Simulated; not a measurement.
Values are calculated unless marked as measured or tabulated.
Species: Sc XI. Configuration: [He] 2s2 2p5.75 3s1 3p0.25 (fractional occupations, a model configuration). Code: a radial shooting solver on a logarithmic mesh with Libxc functionals. Model: scalar-relativistic Kohn-Sham, LDA (Slater exchange, VWN5 correlation), spin-polarised, spherical densities, point nucleus; open shells are filled with parallel spins first.

X-ray form factor f0, the Fourier transform of the density (f0(0) = 11):

| sin(theta)/lambda (1/angstrom) | f0 (electrons) |
|---|---|
| 0.05 | 10.962 |
| 0.1 | 10.850 |
| 0.15 | 10.669 |
| 0.2 | 10.430 |
| 0.25 | 10.144 |
| 0.3 | 9.823 |
| 0.4 | 9.122 |
| 0.5 | 8.404 |
| 0.6 | 7.713 |
| 0.8 | 6.454 |
| 1 | 5.341 |
| 1.25 | 4.141 |
| 1.5 | 3.192 |
| 2 | 2.035 |

Time and hardware: the calculation behind this took 0.13 s of wall time on one thread (processor not recorded).
